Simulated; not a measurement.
Reaction (ligand exchange at a Ti–F bond): `[OH][Ti]([F])([F])[F]` + `O=C/C=C\O` → `[OH][Ti-]1([F])([F])[O]C=CC=[O+]1` + H–F

Computed with an electronic-structure code on PBE0-D4/def2-TZVP structures; ΔE is electronic, products minus reactants. CCSD(T)/CBS is the MP2 limit (def2-TZVPP, def2-QZVPP) plus CCSD(T) − MP2 in def2-TZVPP, frozen cores. This one scheme is used for every species. Functionals use def2-TZVPP. For Ti outer-core shells are correlated without core-valence functions, which leaves a few kJ/mol of doubt a bond. Scalar relativity is left out up to krypton. Each species was taken in one conformer, which may not be the lowest.

```json
{"level": "r2SCAN", "ΔE (eV)": "0.13"}
{"level": "MP2/def2-SVP", "ΔE (eV)": "0.18"}
{"level": "CCSD/def2-TZVPP", "ΔE (eV)": "-0.03"}
{"level": "MP2/def2-QZVPP", "ΔE (eV)": "-0.01"}
```

Question: What does CCSD(T)/CBS give? (Best estimate.)

Answer: Computed: -0.12 eV. The listed levels differ from it by 0.25, 0.30, 0.09, 0.11 eV.

Question: What do rigid-rotor, harmonic-oscillator terms from PBE0-D4/def2-TZVP frequencies (298.15 K, 1 bar) make of the CCSD(T)/CBS value? (Estimate.)

Answer: The calculation gave: ΔZPE = -0.05 eV, ΔH = -0.14 eV, ΔS = -44 J/(mol·K), ΔG = 0.00 eV.

Largest T1 diagnostic among the species: 0.023, so the coupled-cluster value is less sure than usual.

From r2SCAN to r2SCAN0 (25 % exact exchange), in def2-TZVPP and without D4, ΔE moves by −0.07 eV. At CCSD(T), def2-SVP lies +0.20 eV from the extrapolated value and def2-TZVPP +0.08 eV.

CCSD(T)/CBS has its own doubt, a few kJ/mol and more with outer-core shells, so smaller differences from it don't rank the levels.

Wall-clock times of runs on species here (2 to 13 atoms): CCSD(T)/def2-QZVPP single point, 0.75 s on 2 threads; PBE0-D4/def2-TZVP vibrational analysis (4 runs), 1.2 s to 1.7 min each on 2 to 4 threads, plus one NVIDIA H100 GPU for one of the runs. They ran on AMD EPYC 7R13 or Arm Neoverse V2 (where recorded). Some hosts and some GPUs were shared with other jobs. The program was a development build.
